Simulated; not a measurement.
Another site gives an ion 2.37 eV lower (`c1cc[nH+]cc1`) at the level frozen-core CCSD(T)/cc-pVTZ // PBE0-D4/def2-TZVP.

Cartesian coordinates (Å):
SMILES: C1=CN=CC[CH+]1
```xyz
12

C      1.1303     0.8327    -0.1042
C      1.4811    -0.5174     0.0647
N      0.6222    -1.5467     0.1872
C     -0.6457    -1.2640     0.1535
C     -1.1823     0.0858    -0.0035
C     -0.1930     1.1476    -0.1340
H      1.9049     1.5833    -0.1977
H      2.5325    -0.7935     0.1069
H     -1.3426    -2.0957     0.2462
H     -1.8861     0.0983    -0.8590
H     -1.8886     0.3016     0.8216
H     -0.5325     2.1718    -0.2517
```
Charge +1, spin multiplicity 1.

The numbers are results of an electronic-structure code with frozen-core CCSD(T)/cc-pVTZ // PBE0-D4/def2-TZVP, not measurements.

The HF energy comes out as -247.07674 Ha and the MP2 correlation energy is -0.95298 Ha.

Question: Estimate the CCSD correlation energy, the (T) correction, the total energy and the T1 diagnostic.

Answer: 
```
Quantity                         Value
-----------------------  -------------
CCSD correlation energy    -0.98546 Ha
(T) correction             -0.05094 Ha
CCSD(T) total energy     -248.11313 Ha
T1 diagnostic                    0.017
```
